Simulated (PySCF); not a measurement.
Choosing a molecule for a target property.

All species are isolated and taken at one optimised geometry (atoms past krypton carry core potentials, spin–orbit coupling is left out); the electronic structure was computed with PySCF and density fitting.

The conformers computed, where there is a choice (atom-mapped SMILES and torsion angles):
- `[CH2:1]=[CH:2][CH2:3][C:4]1=[CH:5][CH2:6][CH:7]=[CH:8][CH2:9]1`: C1–C2–C3–C4 118°, C2–C3–C4–C5 112°
- `[CH2:1]=[N:2][Si@H:3]([CH3:4])[O:5][CH2:6][CH2:7][C:8]#[N:9]`: C1–N2–Si3–C4 -122°, N2–Si3–O5–C6 -23°, Si3–O5–C6–C7 -90°, O5–C6–C7–C8 67°

The conformers of `N#C[Si@@H](O)N1CCCC1` and `CC(C)N1[SiH2]CC[SiH2]1` aren't listed.

Question: Wanted: lowest singlet excitation above 5.3 eV (TDDFT PBE0/def2-SVPD) and lowest triplet excitation (Tamm–Dancoff) below 5 eV (TDA PBE0/def2-SVPD), at PBE0-D3(BJ)/def2-SVP geometries. Which candidate meets both?
A. `C=N[Si@H](C)OCCC#N`
B. `N#[C][Ru+]1234(<-[C-]#[O+])(<-[C-]#[O+])<-[cH]5[cH]->1[cH]->2[cH-]->3[cH]->45`
C. `CC(C)N1[SiH2]CC[SiH2]1`
D. `C=CCC1=CCC=CC1`
E. `C1CN([Si@@H](C#N)O)CC1`

Answer: D. Computed values:
| species | lowest singlet excitation | lowest triplet excitation (Tamm–Dancoff) |
| --- | --- | --- |
| C=N[Si@H](C)OCCC#N | 4.04 eV | 3.42 eV |
| N#[C][Ru+]1234(<-[C-]#[O+])(<-[C-]#[O+])<-[cH]5[cH]->1[cH]->2[cH-]->3[cH]->45 | 4.40 eV | 3.95 eV |
| C1CN([Si@@H](C#N)O)CC1 | 5.12 eV | 4.79 eV |
| C=CCC1=CCC=CC1 | 5.46 eV | 4.10 eV |
| CC(C)N1[SiH2]CC[SiH2]1 | 5.85 eV | 5.64 eV |

Time and hardware: 5 timed runs behind this (TDDFT PBE0/def2-SVPD; inputs of 17 to 23 atoms) took 5.7 to 9.6 min of wall time each (median 6.4 min), on one thread of Arm Neoverse N1 or Intel Xeon at 2.5 GHz (where recorded). Some hosts were shared with other jobs, which can slow a run.
